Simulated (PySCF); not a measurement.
These are PBE-D3(BJ)/def2-TZVP // BP86-D3(BJ)/def2-SVP in PySCF 2.14.0 values and carry that method's errors. All species are isolated molecules in the gas phase. One relaxed conformer stands for a flexible species; it need not be the lowest. 

Reference species: [Zr(H)4] (neutral, multiplicity 1).

The HOMO–LUMO gap is 3.69 eV. The coordination number is 4.

Changed species: [Zr(OCH3)4] (0 of 4 OCH3 replaced by H; the reference has 4 of 4 OCH3 replaced by H).

Task: What does the change do to the HOMO–LUMO gap and coordination number?

Result: the HOMO–LUMO gap rises by 1.78 eV, to 5.47 eV; the coordination number stays essentially unchanged.
